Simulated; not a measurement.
Series W(N)X3: PBE-D4/def2-TZVP single points on relaxed structures, gas phase. Core potentials for W, no spin–orbit coupling. Names give formal oxidation states. The structures are stationary points that may keep the symmetry of their start. Remarks come from the PBE and PBE0 runs and from stability tests at other levels; not every state was tested. HOMO above LUMO (over both spins in singlets and doublets, within one spin in higher multiplets; at PBE or PBE0), or a gap under 0.15 eV within one spin, warns that the state may not be the lowest or that an electron is smeared out.

Question: Estimate the order by LUMO (eV), lowest first.
A. WNCl3 (singlet)
B. WNF3 (singlet)
C. WN(OH)3 (WNO3H3) (singlet)
D. WN(NH2)3 (WN4H6) (singlet)

Answer: A (-4.27), B (-3.41), C (-1.78), D (-1.00).

In full:

| species | atoms | state | geometry | HOMO (eV) | LUMO (eV) | gap (eV) | vertical IE (eV) | vertical triplet (eV) | point group (within 0.1 Å) | remarks |
| --- | --- | --- | --- | --- | --- | --- | --- | --- | --- | --- |
| WNCl3 | 5 | singlet | PBE0-D4/def2-SVP | -7.71 | -4.27 | 3.44 | 10.52 | 3.37 | C3v | restricted SCF unstable in HF, gap within one spin near zero at PBE or PBE0 (+1 doublet), gap within one spin near zero at PBE or PBE0 (triplet) |
| WNF3 | 5 | singlet | PBE0-D4/def2-SVP | -7.85 | -3.41 | 4.45 | 11.55 | 4.40 | C3v | restricted SCF unstable in HF |
| WN(OH)3 (WNO3H3) | 8 | singlet | r2SCAN-D4/def2-SVP | -6.77 | -1.78 | 4.99 | 10.16 | 4.90 | C3v | restricted SCF unstable in HF |
| WN(NH2)3 (WN4H6) | 11 | singlet | PBE0-D4/def2-SVP | -5.70 | -1.00 | 4.70 | 8.54 | 4.71 | C3v | gap within one spin near zero at PBE or PBE0 (triplet) |
| WN(NMe2)3 (C6H18N4W) | 29 | singlet | PBE-D4/def2-SVP | -4.80 | -1.04 | 3.76 | 7.03 | 3.73 | C3v | restricted SCF unstable in HF |

The gap (eV) runs from 3.44 (WNCl3) to 4.99 (WN(OH)3). The vertical IE (eV) runs from 7.03 (WN(NMe2)3) to 11.55 (WNF3). The vertical triplet (eV) runs from 3.37 (WNCl3) to 4.90 (WN(OH)3).

Timing: 25 of the runs behind this (inputs of 5 to 29 atoms) needed 0.95 to 52 s of wall time each (median 3.8 s), on 2 to 4 threads of AMD EPYC 7R13 or Arm Neoverse V2, plus one NVIDIA H100 GPU for 5 of the runs. Among them: PBE0-D4/def2-TZVP single point (5 runs, 5 to 29 atoms), 1.2 to 3 s each on 2 to 4 threads, plus one NVIDIA H100 GPU for one of the runs; PBE-D4/def2-SVP relaxation (29 atoms), 52 s on one NVIDIA H100 GPU, with 2 threads. Each time covers all that its run computed. The hosts and some GPUs were shared with other jobs. The program was a development build.
